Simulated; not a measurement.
These are the eigenvalues of the occupied orbitals of an atom or ion with whole-number occupations (eV). Calculated with a radial shooting solver on a logarithmic mesh with Libxc functionals: scalar-relativistic Kohn-Sham, exchange-only LDA, spin-polarised, spherical densities, point nucleus.

orbital  eigenvalue
1s        -119773.4
2s        -23001.37
2p        -19138.46
3s        -6287.179
3p        -5217.995
3d        -4310.592
4s        -2056.063
4p        -1704.879
4d        -1359.064
4f        -995.4765
5s        -886.4881
5p        -764.7915

Which element is it, and in what charge state? The configuration may be excited. Open shells, if any, are filled with parallel spins first.

Answer. Z = 93, neptunium, charge +25: Np25+ in [Xe] 4f14. The list shows which subshells hold electrons but not how many an open one holds; the 1s level, -4401.6 hartree, gives Z - s = 93.8 by -(Z - s)^2/2, which with screening and relativity narrows Z to a few neighbours, and the depths of the outer levels then fix element, charge and occupations together.

Timing: the run behind this needed 0.29 s (wall time) on one thread (processor not recorded).
